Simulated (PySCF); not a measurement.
OSn, charge -1, doublet, at a GFN2-xTB geometry (such geometries of metal compounds can be far from the true shape) (a state made from the parent by changing its charge; the spin is typed, not shown lowest) (core potentials on Sn) (in this run its highest filled SCF level lies above zero, so its values depend strongly on the basis, on diffuse functions most of all); M06L/def2-TZVP run with PySCF.

Starting point, a job that works:

PySCF was given this input:
```python
from pyscf import gto, scf, dft

mol = gto.M(
    atom='''
Sn   -0.00000000   -0.00000000   -0.26680008
O     0.00000000    0.00000000    1.66750052
''',
    basis='def2-tzvp',
    ecp={'Sn': 'def2-tzvp'},
    charge=-1,
    spin=1,
    verbose=4,
)

mf = dft.UKS(mol)
mf.xc = 'm06l'
mf.kernel()
```

It converges to -289.70606 Eh.

Edit:
```diff
 mf = dft.UKS(mol)
-mf.xc = 'm06l'
+mf.xc = 'm0l6'
 mf.kernel()
```

Task: What does the program do after this edit?

Result: The functional is misspelt as m0l6. The program stops before any SCF cycle: `KeyError: "LibXCFunctional: name 'M0L6' not found."`.

Edit:
```diff
     charge=-1,
-    spin=1,
 )
```

Task: Predict the outcome of the edited job.

Result: spin was left out for an open shell. The program stops before any SCF cycle: `RuntimeError: Electron number 31 and spin 0 are not consistent`.

Edit:
```diff
 mf.xc = 'm06l'
+mf.max_cycle = 2
 mf.kernel()
```

Task: What does the program do after this edit?

Result: max_cycle is too small for the SCF. The run doesn't converge: `SCF not converged.`.

Edit:
```diff
     ecp={'Sn': 'def2-tzvp'},
-    charge=-1,
+    charge=0,
     spin=1,
```

Task: What happens when this is run?

Result: The charge was typed as 0. The program stops before any SCF cycle: `RuntimeError: Electron number 30 and spin 1 are not consistent`.
